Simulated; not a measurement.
Reactions of `[SiH3][SiH2][BH][GeH3]`.

Isolated molecules relaxed with PBE0-D4/def2-TZVP; ΔE leaves out vibrations. CBS: MP2 limit from def2 TZ/QZ plus the TZ coupled-cluster correction, frozen cores. This one scheme is used for every species. Functionals use def2-TZVPP. For Ge outer-core shells are correlated without core-valence functions, which leaves a few kJ/mol of doubt a bond. Scalar relativity is left out up to krypton. One conformer a species, not always the lowest.

```
                                                                                            reaction  PBE0-D4 (eV)
                        `[SiH3][SiH2][BH][GeH3]` + `N[SiH2]S` → `N[SiH2][S][GeH3]` + `B[SiH2][SiH3]`         -0.48
                                 `[SiH3][SiH2][BH][GeH3]` + CH₃NH₂ → `CN[BH][GeH3]` + `[SiH3][SiH3]`         -1.65
                                         `[SiH3][SiH2][BH][GeH3]` + H₂O → `O[SiH2][BH][GeH3]` + SiH₄         -0.55
                        `[SiH3][SiH2][BH][GeH3]` + `CO[SiH3]` → `C[O][GeH3]` + `[SiH3]B[SiH2][SiH3]`          0.73
                                      `[SiH3][SiH2][BH][GeH3]` + SiH₄ → `[SiH3]B[SiH2][SiH3]` + GeH₄          0.07
                          `[SiH3][SiH2][BH][GeH3]` + `CB(C)Cl` → `[SiH3][SiH2]BCl` + `C[B](C)[GeH3]`          0.17
                                        `[SiH3][SiH2][BH][GeH3]` + `C=C` → `C=CB[SiH2][SiH3]` + GeH₄         -0.30
                          `[SiH3][SiH2][BH][GeH3]` + `OC(O)=S` → `OC(=S)[O][GeH3]` + `B[SiH2][SiH3]`         -0.18
         `[SiH3][SiH2][BH][GeH3]` + `O[SiH2]O[SiH2]F` → `F[SiH2]O[SiH2][SiH3]` + `O[SiH2][BH][GeH3]`          0.50
`[SiH3][SiH2][BH][GeH3]` + `C=CN([SiH3])[SiH2]Cl` → `C=C[N]([GeH3])[SiH2]Cl` + `[SiH3]B[SiH2][SiH3]`          0.36
```

**Question.** Give the CCSD(T)/CBS values in the same order. (An estimate is asked.)

**Answer.** Computed: -0.49, -1.69, -0.70, 0.81, 0.13, 0.17, -0.26, -0.28, 0.50, 0.39 eV.

Largest T1 diagnostic: 0.016, for `OC(O)=S`.

Wall-clock times of runs on species here (3 to 14 atoms): PBE0-D4/def2-TZVPP single point (25 runs), 0.2 to 11 s each on 2 to 4 threads, plus one NVIDIA H100 GPU for 2 of the runs; PBE0-D4/def2-TZVP vibrational analysis (17 runs), 0.8 s to 6.4 min each on 2 to 4 threads. They ran on various AMD EPYC, Arm Neoverse and Intel Xeon processors (where recorded). Some hosts and some GPUs were shared, so the times are rough. The program was a development build.
